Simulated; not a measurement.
A geometry optimisation was started from the structure below. C2H10Ge2 (intended: SMILES [CH3][GeH]([CH3])[GeH3]), torsions set: H5-C1-Ge2-Ge4 = -60 deg, Ge4-Ge2-C3-H9 = 120 deg, C1-Ge2-Ge4-H12 = 0 deg.

```xyz
14

C      0.2116     1.7081     0.8312
Ge     0.5959     0.0321    -0.0750
C     -0.0461     0.1274    -1.9070
Ge    -0.5198    -1.7532     1.0607
H     -0.8828     1.8891     0.8241
H      0.7286     2.5377     0.3070
H      0.5711     1.6510     1.8792
H      2.1245    -0.2222    -0.0720
H     -0.5021     1.1224    -2.0872
H      0.8037    -0.0233    -2.6039
H     -0.8057    -0.6639    -2.0727
H     -1.3031    -1.1795     2.2688
H      0.5289    -2.7788     1.5614
H     -1.5046    -2.4469     0.0853
```
Charge 0, spin multiplicity 1.

The numbers are results of B3LYP (VWN5)-D3(BJ)/def2-TZVP, restricted, not measurements.

After 19 energy evaluations the energy has fallen by 0.149 eV and the intended bonds are there. The end point (Cs): first-order saddle, 71i cm⁻¹. The set torsions now read -60, 180, 0°. The lowest imaginary mode moves mainly H13, H12, H14.
Pushed off the saddle, the structure relaxes by a further 0.024 eV and now the bonds are those of the previous point (now against before: another conformation, C–Ge–Ge–H torsions 59/60/61/180° against 0/2/118/119/121°). The end point (Cs): minimum. The set torsions now read -60, -180, -59°.

Final geometry:
Bonds (Å): C1–Ge2 1.973, C1–H5 1.090, C1–H6 1.091, C1–H7 1.090, Ge2–C3 1.973, Ge2–Ge4 2.441, Ge2–H8 1.548, C3–H9 1.091, C3–H10 1.090, C3–H11 1.090, Ge4–H12 1.542, Ge4–H13 1.542, Ge4–H14 1.544; angles (°): Ge2–C1–H5 110.1, Ge2–C1–H6 110.0, Ge2–C1–H7 110.7, H5–C1–H6 108.7, H5–C1–H7 108.7, H6–C1–H7 108.7, C1–Ge2–C3 109.7, C1–Ge2–Ge4 110.1, C1–Ge2–H8 109.0, C3–Ge2–Ge4 110.1, C3–Ge2–H8 109.0, Ge4–Ge2–H8 108.9, Ge2–C3–H9 110.0, Ge2–C3–H10 110.7, Ge2–C3–H11 110.1, H9–C3–H10 108.7, H9–C3–H11 108.7, H10–C3–H11 108.7, Ge2–Ge4–H12 111.6, Ge2–Ge4–H13 111.6, Ge2–Ge4–H14 110.5, H12–Ge4–H13 107.9, H12–Ge4–H14 107.6, H13–Ge4–H14 107.6.

Bonds are judged by distance (1.2 times the sum of covalent radii, 1.32 for bridging hydrogen, 1.5 where pieces are held stiffly; atoms across a flat four-ring of two O, N, S or halogen bridges, and doubly bridged s-block atoms, are not joined).
